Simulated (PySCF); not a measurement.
Task: Give a PBE0-D3(BJ)/def2-SVP geometry of InChI=1S/C10H13/c1-3-9-7-5-6-8-10(9)4-2/h3,5-8H,4H2,1-2H3/q+1. (Charge +1.)

Result: 
```
atom  x, y, z in Å
C1     2.1597    1.8442   -1.1121
C2     0.9118    1.3297   -0.5540
C3     0.6139    0.0459   -0.1212
C4     1.6142   -0.9830   -0.1528
C5     1.3327   -2.2523    0.2837
C6     0.0394   -2.5330    0.7633
C7    -0.9572   -1.5574    0.8061
C8    -0.7131   -0.2570    0.3784
C9    -1.8307    0.7396    0.3840
C10   -2.5289    0.8377   -0.9770
H11    2.9679    1.1160   -1.2321
H12    2.5047    2.6849   -0.4804
H13    1.9395    2.3205   -2.0857
H14    0.1099    2.0722   -0.4697
H15    2.6135   -0.7480   -0.5210
H16    2.0946   -3.0332    0.2635
H17   -0.1917   -3.5427    1.1139
H18   -1.9469   -1.8185    1.1870
H19   -1.4760    1.7320    0.7018
H20   -2.5614    0.4270    1.1443
H21   -3.3644    1.5492   -0.9204
H22   -2.9332   -0.1363   -1.2880
H23   -1.8415    1.1798   -1.7659
```

Orientation and origin are arbitrary. Atoms count from 1 in this order. C8 (substituted aromatic carbon) is planar (angles 123.0°, 119.4° and 117.5°, sum 359.9°, 0.02 Å off the plane of its three neighbours). C3 (substituted aromatic carbon) is planar (angles 120.5°, 119.8° and 119.7°, sum 360.0°, 0.00 Å off the plane of its three neighbours). C7 (aromatic CH carbon) is planar (angles 121.3°, 119.4° and 119.3°, sum 360.0°, 0.00 Å off the plane of its three neighbours). The 6-membered ring C3–C4–C5–C6–C7–C8 has internal angles of 117.5° to 121.8° (sum 720°, against 720° for a flat polygon); it is planar, 0.00 Å rms from its mean plane, widest ring torsion 0°.

Bonds between heavy atoms (Å): C1–C2 1.461, C2–C3 1.387, C3–C4 1.435, C4–C5 1.372, C5–C6 1.408, C6–C7 1.395, C7–C8 1.391, C8–C9 1.497, C9–C10 1.533, C3–C8 1.450.

Method: PySCF 2.14.0, PBE0-D3(BJ)/def2-SVP geometry optimisation, gas phase.

Point group: C1 (no symmetry element, even within 0.4 Å). PBE0-D3(BJ)/def2-SVP frequencies: not computed here. Torsions: C1–C2–C3–C4 2°, C7–C8–C9–C10 -95°.

One conformer stands for the species.

Time and hardware: the PBE0-D3(BJ)/def2-SVP geometry optimisation behind this (23 atoms in its input) took 5.7 min of wall time on one thread (processor not recorded).
